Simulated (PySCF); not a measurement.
Intended: C$_{4}$H$_{5}$ (SMILES [C-]1=CCC1), charge -1, singlet, at a GFN2-xTB geometry, PySCF with HF/6-31G, TDA.

PySCF was given this input:
```python
from pyscf import gto, scf, tdscf

mol = gto.Mole()
mol.atom = '''
    C    -0.02533349   -0.75783853    0.94342053
    C    -0.00802865    0.60486190    0.84022569
    C     0.00230685   -0.80474510   -0.64553953
    C     0.01991368    0.73726238   -0.65092230
    H    -0.01158461    1.42895093    1.56860418
    H    -0.88380700   -1.24413323   -1.13304446
    H     0.89493994   -1.26433309   -1.10150643
    H     0.92355016    1.19102984   -1.11280146
    H    -0.85624889    1.21124164   -1.14435815
'''
mol.basis = '6-31g'
mol.charge = -1
mol.verbose = 3
mol.build()

mf = scf.RHF(mol)
mf.kernel()
td = mf.TDA()
td.nstates = 5
td.analyze()
td.kernel()
```

What the program printed (banner, timings and long lists left out):

```
converged SCF energy = -154.140428571409
Traceback (most recent call last):
  File "input.py", line 24, in <module>
  File "site-packages/pyscf/tdscf/rhf.py", line 416, in analyze
TypeError: unsupported operand type(s) for *: 'NoneType' and 'float'
```

Diagnose this run.

td.analyze() was called ahead of td.kernel(). The run stops with an error: `TypeError: unsupported operand type(s) for *: 'NoneType' and 'float'`. Mend: kernel first.
```diff
 td.nstates = 5
+td.kernel()
 td.analyze()
-td.kernel()
```
The mended run converges to -154.14043 Eh.
